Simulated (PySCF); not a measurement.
Two-component Hartree-Fock for At (astatine, neutral)

Start: [Xe] 4f14 5d10 6s2 6p5; 6p1/2 filled at m_j = -1/2, +1/2; 6p3/2 filled at m_j = -1/2, +1/2, +3/2. Calculated with PySCF 2.14 in x2c-TZVPall-2c (11s11p9d3f, 110 functions): generalised Hartree-Fock with the X2C-1e Hamiltonian and a Gaussian nucleus; one run each with spin-orbit coupling (SO) switched off, then screened by Boettger's factors.

```
spinor shell  electrons  ε, spin-free (eV)  ε, screened SO (eV)  weight of nominal j (screened SO)  rms radius, screened SO (bohr)
       1s1/2          2           -96289.0             -96240.3                              1.000                          0.0172
       2s1/2          2           -17621.8             -17606.2                              1.000                          0.0694
       2p1/2          2           -15014.6             -16905.8                              1.000                          0.0585
       2p3/2          4           -15014.6             -14301.6                              1.000                          0.0672
       3s1/2          2            -4376.3              -4370.8                              1.000                           0.177
       3p1/2          2            -3626.0              -4054.8                              1.000                           0.169
       3p3/2          4            -3626.0              -3460.0                              1.000                           0.186
       3d3/2          4            -2879.1              -2951.4                              1.000                           0.163
       3d5/2          6            -2879.1              -2826.6                              1.000                           0.167
       4s1/2          2            -1072.3              -1070.3                              1.000                           0.386
       4p1/2          2            -822.52              -930.57                              1.000                           0.388
       4p3/2          4            -822.52              -779.95                              1.000                           0.423
       4d3/2          4            -537.01              -553.29                              1.000                           0.429
       4d5/2          6            -537.01              -524.42                              1.000                           0.440
       4f5/2          6            -223.72              -226.33                              1.000                           0.452
       4f7/2          8            -223.72              -219.82                              1.000                           0.455
       5s1/2          2            -212.85              -212.14                              1.000                           0.843
       5p1/2          2            -138.22              -159.86                              1.000                           0.897
       5p3/2          4            -138.22              -129.24                              1.000                           0.979
       5d3/2          4            -49.743              -51.915                              1.000                            1.18
       5d5/2          6            -49.743              -47.534                              1.000                            1.22
       6s1/2          2            -25.521              -25.329                              1.000                            2.14
       6p1/2          2            -10.259              -12.611                              0.987                            2.57
       6p3/2          3            -10.259               -9.175                              0.991                            2.92
```

| quantity | spin-free | screened SO |
| --- | --- | --- |
| E (hartree) | -22849.35597 | -22897.88467 |
| M_J | 3/2 | 3/2 |
| ⟨J²⟩ | 3.762 | 3.761 |
| ⟨L²⟩ | 2.009 | 2.285 |
| ⟨S²⟩ | 0.753 | 1.035 |

Each row is a mean over spinors that exchange with the open shell spreads, by up to 1.976 eV (6s1/2).

Breit and QED terms are absent; they matter most for the inner s and p1/2 levels.

Densities and radii are taken from the X2C orbitals without a picture-change correction, which distorts them close to the nucleus.

Without spin-orbit coupling the j labels of p, d and f shells carry no meaning; the spin-free column gives the mean over the occupied spinors of each nl shell.
